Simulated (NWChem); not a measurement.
System: AlNH$_{3}$Cl$_{2}$F; SMILES of its parts N.[F][Al]([Cl])[Cl]

NWChem input:

```
start job
memory heap 200 mb stack 900 mb global 1100 mb
geometry units angstroms noautosym nocenter noautoz
  Al     0.189179     0.230827     0.016284
  F      1.331210     1.429062     0.260824
  Cl    -0.665270     0.136622    -1.918507
  Cl    -1.061284    -0.217251     1.664908
  N      1.421541    -1.356971    -0.004293
  H      1.190729    -2.014222     0.743536
  H      1.372026    -1.852305    -0.896868
  H      2.384047    -1.040463     0.133325
end
basis spherical
  Al library pcsseg-1
  F library pcsseg-1
  Cl library pcsseg-1
  N library pcsseg-1
  H library pcsseg-1
end
dft
  xc slater vwn_5
  iterations 150
end
property
  shielding 6 1 2 3 5 6 8
  efieldgrad
end
task dft property
```

Coordinates come from a PBE0/def2-SVP optimisation.

GIAO values for the isolated, static molecule; σ is the absolute isotropic shielding, δ = σ(reference) − σ with the isolated reference molecule computed at the same levels (19F: trichlorofluoromethane, 1H: tetramethylsilane, 15N: ammonia).

Atoms are numbered as in the input.

**Question.** Give the results of this calculation. (LDA (Slater exchange, VWN5)/pcSseg-1, GIAO.) Quantities: σ Al1 (ppm); δ F2 (ppm); σ Cl3 (ppm); δ N5 (ppm); δ H6 (rotor mean) (ppm).

**Answer.** 
```yaml
"σ Al1 (ppm)": 443.1
"δ F2 (ppm)": -167.5
"σ Cl3 (ppm)": 936.5
"δ N5 (ppm)": 49.9
"δ H6 (rotor mean) (ppm)": 1.98
```
